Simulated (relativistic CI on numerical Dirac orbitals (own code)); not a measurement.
# Calculated levels, Fm⁺

Calculated at this level of theory: Dirac-Coulomb-Breit CI, KLI orbitals optimised for each configuration, model QED, valence Slater integrals scaled by 0.85, P86 correlation energy added to each configuration (own radial code, finite nucleus).

CI space (outside the closed core [Rn]): 5f¹²7s, 5f¹³, 5f¹²7p, 5f¹¹7s², 5f¹²6d, 5f¹²7d, 5f¹¹7s6d, 5f¹²8s, 5f¹¹7s7p, 5f¹²8p, 5f¹²9s, 5f¹²6f, 5f¹²8d, 5f¹²9p, 5f¹²5g, 5f¹²7f. Levels of other configurations are missing.

| No. | Configuration | Term | J | E (eV) | % | Next component (%) | jj configuration (%) |
| --- | --- | --- | --- | --- | --- | --- | --- |
| 1 | 5f¹²(3H)7s | ⁴H | 13/2 | 0.0000 | 96 | 3 ²I | 5f7/2^6 7s (94) |
| 2 | 5f¹²(3H)7s | ²H | 11/2 | 0.1180 | 65 | 31 ⁴H | 5f7/2^6 7s (94) |
| 3 | 5f¹²(3F)7s | ⁴F | 9/2 | 0.4328 | 62 | 33 ²G | 5f7/2^6 7s (99) |
| 4 | 5f¹²(3F)7s | ²F | 7/2 | 0.5089 | 41 | 36 ²G | 5f7/2^6 7s (99) |
| 5 | 5f¹¹7s² | ⁴I° | 15/2 | 0.8191 | 89 | 10 ²K° | 5f7/2^5 (88) |
| 6 | 5f¹²(1D)7s | ²D | 3/2 | 1.6155 | 46 | 41 ⁴F | 5f7/2^6 7s (84) |
| 7 | 5f¹²(1D)7s | ²D | 5/2 | 1.6223 | 46 | 22 ⁴F | 5f7/2^6 7s (86) |
| 8 | 5f¹²(3H)7s | ⁴H | 11/2 | 1.6784 | 67 | 32 ²H | 5f5/2^5 5f7/2^7 7s (99) |
| 9 | 5f¹²(3H)7s | ⁴H | 9/2 | 1.6932 | 67 | 31 ²H | 5f5/2^5 5f7/2^7 7s (99) |
| 10 | 5f¹¹(4I°)7s<5I°>6d | ⁶G° | 13/2 | 1.7112 | 69 | 16 ⁶H° | 5f7/2^5 7s 6d3/2 (83) |
| 11 | 5f¹¹(4I°)7s<5I°>6d | ⁶H° | 15/2 | 1.8651 | 73 | 15 ⁶I° | 5f7/2^5 7s 6d3/2 (69) |
| 12 | 5f¹¹7s² | ²G° | 9/2 | 1.9562 | 41 | 37 ⁴F° | 5f7/2^5 (96) |
| 13 | 5f¹¹(4I°)7s<3I°>6d | ⁴G° | 11/2 | 2.0666 | 32 | 21 ⁶G° | 5f7/2^5 7s 6d3/2 (62) |
| 14 | 5f¹¹(4I°)7s<5I°>6d | ⁶L° | 19/2 | 2.0750 | 36 | 31 ⁴L° | 5f7/2^5 7s 6d3/2 (64) |
| 15 | 5f¹²(3F)7s | ⁴F | 7/2 | 2.1057 | 35 | 32 ⁴H | 5f5/2^5 5f7/2^7 7s (95) |
| 16 | 5f¹²(1G)7s | ²G | 9/2 | 2.1075 | 31 | 29 ⁴F | 5f5/2^5 5f7/2^7 7s (92) |
| 17 | 5f¹¹(4I°)7s<5I°>6d | ⁶I° | 17/2 | 2.1134 | 23 | 21 ⁶K° | 5f7/2^5 7s 6d3/2 (82) |
| 18 | 5f¹¹(4I°)7s<5I°>6d | ⁶L° | 21/2 | 2.1577 | 89 | 10 ⁴M° | 5f7/2^5 7s 6d5/2 (88) |
| 19 | 5f¹¹7s² | ²H° | 11/2 | 2.1955 | 43 | 18 ⁴G° | 5f7/2^5 (63) |
| 20 | 5f¹¹(4I°)7s<5I°>6d | ⁶I° | 17/2 | 2.2277 | 36 | 24 ²L° | 5f7/2^5 7s 6d3/2 (64) |
| 21 | 5f¹²(3F)7s | ⁴F | 7/2 | 2.2376 | 46 | 45 ²F | 5f5/2^5 5f7/2^7 7s (98) |
| 22 | 5f¹¹(4I°)7s<3I°>6d | ⁴H° | 13/2 | 2.2548 | 32 | 17 ⁴I° | 5f7/2^5 7s 6d3/2 (64) |
| 23 | 5f¹²(3F)7s | ⁴F | 5/2 | 2.2564 | 53 | 45 ²F | 5f5/2^5 5f7/2^7 7s (98) |
| 24 | 5f¹¹(4I°)7s<5I°>6d | ⁶K° | 19/2 | 2.3728 | 61 | 32 ⁴L° | 5f7/2^5 7s 6d5/2 (87) |
| 25 | 5f¹¹(4I°)7s<3I°>6d | ⁴K° | 15/2 | 2.3822 | 27 | 17 ⁴I° | 5f7/2^5 7s 6d3/2 (72) |
| 26 | 5f¹¹7s² | ⁴I° | 13/2 | 2.3940 | 95 | 3 ²K° | 5f5/2^5 5f7/2^6 (94) |
| 27 | 5f¹²(3H)6d | ⁴F | 9/2 | 2.4437 | 78 | 11 ⁴G | 5f7/2^6 6d3/2 (80) |
| 28 | 5f¹¹(4I°)7s<3I°>6d | ⁴K° | 17/2 | 2.5577 | 42 | 24 ⁶I° | 5f7/2^5 7s 6d5/2 (83) |
| 29 | 5f¹¹7s² | ²P° | 3/2 | 2.5962 | 34 | 28 ²D° | 5f7/2^5 (93) |
| 30 | 5f¹¹(4I°)7s<3I°>6d | ²K° | 15/2 | 2.7171 | 27 | 27 ⁴I° | 5f7/2^5 7s 6d5/2 (74) |
| 31 | 5f¹¹(4I°)7s<3I°>6d | ⁴G° | 9/2 | 2.7206 | 28 | 22 ²G° | 5f7/2^5 7s 6d5/2 (69) |
| 32 | 5f¹¹(4I°)7s<3I°>6d | ²I° | 13/2 | 2.7483 | 29 | 16 ⁴I° | 5f7/2^5 7s 6d5/2 (53) |
| 33 | 5f¹²(3H)6d | ⁴K | 17/2 | 2.7756 | 97 | 3 ²L | 5f7/2^6 6d5/2 (95) |
| 34 | 5f¹²(3H)6d | ²K | 15/2 | 2.7876 | 58 | 37 ⁴K | 5f7/2^6 6d3/2 (90) |
| 35 | 5f¹²(3H)6d | ⁴G | 11/2 | 2.7999 | 86 | 10 ⁴H | 5f7/2^6 6d3/2 (61) |
| 36 | 5f¹¹(4I°)7s<3I°>6d | ⁴H° | 11/2 | 2.8034 | 20 | 19 ²H° | 5f7/2^5 7s 6d5/2 (58) |
| 37 | 5f¹¹(2G°)7s<3G°>6d | ⁴F° | 9/2 | 2.8577 | 25 | 24 ⁴G° | 5f7/2^5 7s 6d3/2 (82) |
| 38 | 5f¹²(3H)6d | ⁴F | 7/2 | 2.8882 | 41 | 34 ²F | 5f7/2^6 6d5/2 (53) |
| 39 | 5f¹¹(2G°)7s<3G°>6d | ⁴F° | 7/2 | 2.9762 | 26 | 20 ⁴G° | 5f7/2^5 7s 6d3/2 (86) |
| 40 | 5f¹¹(2G°)7s<3G°>6d | ⁴G° | 11/2 | 3.0379 | 29 | 24 ⁶F° | 5f7/2^5 7s 6d3/2 (69) |
| 41 | 5f¹²(3H)6d | ⁴H | 13/2 | 3.0741 | 70 | 16 ⁴I | 5f7/2^6 6d3/2 (52) |
| 42 | 5f¹²(3H)6d | ⁴I | 15/2 | 3.1575 | 87 | 10 ²K | 5f7/2^6 6d5/2 (90) |
| 43 | 5f¹²(3H)7p | ⁴G° | 11/2 | 3.1578 | 42 | 12 5f¹¹7s6d ⁴G° | 5f7/2^6 7p1/2 (54) |
| 44 | 5f¹²(3H)6d | ²H | 11/2 | 3.1789 | 49 | 22 ⁴H | 5f7/2^6 6d3/2 (51) |
| 45 | 5f¹²(1G)6d | ²F | 5/2 | 3.1832 | 24 | 19 ⁴D | 5f7/2^6 6d3/2 (78) |

Energies count from the lowest computed level; ° marks odd parity. Percentages are summed over parent terms; the parents shown are those of the largest component, closed shells are left out there, and <> holds an intermediate term. Filled j subshells are mostly left out of the jj labels.

The mean weight of the leading LS term, summed over parents, in these 45 levels is 51 %, and that of the leading jj configuration (from the same eigenvectors) 80 %, so jj coupling describes them better and the LS labels are nominal.

Correlation outside the listed configurations is missing or only estimated: errors of thousands of cm⁻¹ between configurations and terms are usual at this charge. Rates and lifetimes follow the computed energies and can be off by large factors. The fine structure of a lone outer electron comes out too small, for d and f at times inverted, and misplaced configurations move strength between like terms.

LS names give the leading component of a level, which can be under half, so a name can repeat, a term be missing and a line seem to break the LS rules.

The run behind this needed 3.7 s of wall time on one thread (processor not recorded).
